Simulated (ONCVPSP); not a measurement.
# Building the ONCV potential for Th (LDA (Perdew-Zunger), fully relativistic).

- Element: thorium (Th)
- Generator: ONCVPSP 4.0.1
- Type: optimised norm-conserving Vanderbilt (ONCV)
- Functional: LDA (Perdew-Zunger)
- Relativity: fully relativistic
- Frozen core: [Xe] 4f14 5d10
- Valence charge: 12
- Reference configuration: 6s2 6p6 6d2.5 7s1.5
- Partial waves: 6s+7s: rc 2.85 bohr, ncon 4, nbas 8, qcut 3.6 1/bohr, 2 projectors; 6p: rc 3.10 bohr, ncon 4, nbas 8, qcut 5.4 1/bohr, 2 projectors, debl 2.5 Ha; 6d: rc 4.00 bohr, ncon 5, nbas 9, qcut 3.1 1/bohr, 2 projectors, debl 2.6 Ha; f scattering state at 0.17 Ha: rc 3.80 bohr, ncon 4, nbas 8, qcut 3.2 1/bohr, 3 projectors, debl 3.4 Ha
- Local potential: polynomial inside 2.20 bohr (lpopt 5, dvloc0 0 Ha)
- Core correction: Teter function, fcfact 4.75, rcfact 1.25

Open shells are filled in proportion to 2j + 1.

In the f channel the program set the typed energies aside and used -0.114, 3.286, 6.686 Ha (j = l + 1/2; the other j can differ).

All-electron outer shells of the reference configuration (LDA (Perdew-Zunger), scalar-relativistic, ld1.x):

```json
{"shell": "6s", "level (eV)": "-45.64", "outermost node (bohr)": "0.81", "outermost maximum (bohr)": "1.40"}
{"shell": "6p", "level (eV)": "-23.00", "outermost node (bohr)": "0.92", "outermost maximum (bohr)": "1.67"}
{"shell": "7s", "level (eV)": "-4.39", "outermost node (bohr)": "1.82", "outermost maximum (bohr)": "3.53"}
{"shell": "6d", "level (eV)": "-2.92", "outermost node (bohr)": "1.13", "outermost maximum (bohr)": "2.46"}
```

Problem. Does the generator finish with these settings?

Solution. Yes, a potential is produced and its reference levels are reproduced.

Problem. Estimate the cutoffs (Ha) at which the residual kinetic energy of the hardest occupied pseudo-wave falls to 1 and 0.1 mHa per electron.

Solution. 5.6 Ha and 8.6 Ha. The cutoffs count occupied waves only; projector 2 of the f channel, the hardest unoccupied one, needs 20 Ha at the loose tolerance.

Problem. What does a ghost test show?

Solution. No bound ghost flagged; GHOST(+) flagged for s at 50.8 eV, d3/2 at 232.0 eV.

Problem. Which valence shell sets the plane-wave cutoff?

Solution. 6p: 6 Ha for 1 mHa per electron, against 5 Ha for 7s.

Problem. Tests: 6s2 6p6 6d2 7s2; 6s2 6p6 6d2 7s1; 6s2 6p6 6d2 7s0; 5f1 6s2 6p6 6d2 7s0. Which has the largest error in its energy relative to the reference configuration, and how large is it?

Solution. 5f1 6s2 6p6 6d2 7s0, with +849 meV (all-electron minus pseudo) on +7.67 eV.

Time and hardware: the ONCVPSP run behind this needed 9.7 s (wall time) on one thread (processor not recorded).
